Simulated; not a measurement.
Ideal-gas functions of ClFH$_{2}$NY, SMILES `[NH2][Y]([F])[Cl]` at 600 K and 1 bar, from a frequency run at PBE0-D4/def2-TZVP.

Molar mass 159.38 g/mol, point group Cs (symmetry number 1), electronic degeneracy 1, moments of inertia 109.619, 248.095, 357.714 u Å². Harmonic wavenumbers (cm⁻¹, unscaled): 50, 94, 128, 340, 351, 445, 559, 587, 592, 1554, 3534, 3618.

Use S(trans) = R[1.5 ln M + 2.5 ln T − 1.1517]; rotational temperatures θ = 24.2544 K / I; S(rot) = R[ln(√π/σ · √(T³/θAθBθC)) + 1.5]; for each mode x = 1.438777 ν̃/T, S = R[x/(eˣ − 1) − ln(1 − e⁻ˣ)] and H = RT x/(eˣ − 1); 1 cm⁻¹ = 0.0119627 kJ/mol; R = 8.31446 J/(mol·K).

Question: By hand: the entropy, in J/(mol·K).

Answer: Translation 186.6. Rotation: θ = 0.2213, 0.0978, 0.0678 K, giving 124.1. Vibration, mode by mode: 25.96, 20.72, 18.17, 10.24, 9.99, 8.16, 6.47, 6.13, 6.07, 0.97, 0.02, 0.01, in all 112.9. Electronic 0.0. Sum 423.6 J/(mol·K).

Question: By hand: H − E and G − E in kJ/mol, counted from the electronic energy.

Answer: Zero-point energy ½ × 11852 × 0.0119627 = 70.9; thermal vibration 30.0; translation, rotation and pV give 4 RT = 20.0. H − E = 120.9 kJ/mol, and G − E = 120.9 − 600 × 423.6/1000 = -133.3 kJ/mol.

Vibration gives 27 % of the entropy, 64.8 J/(mol·K) of it from the modes under 150 cm⁻¹: soft modes count most, and the harmonic formula is weakest for them. The sum counts one conformer and one mirror image; others add a mixing term.

Wall times of runs on this molecule (6 atoms): PBE0-D4/def2-TZVP relaxation, 27 s; PBE0-D4/def2-TZVP vibrational analysis, 70 s. They ran on 2 threads (processor not recorded). The program was a development build.
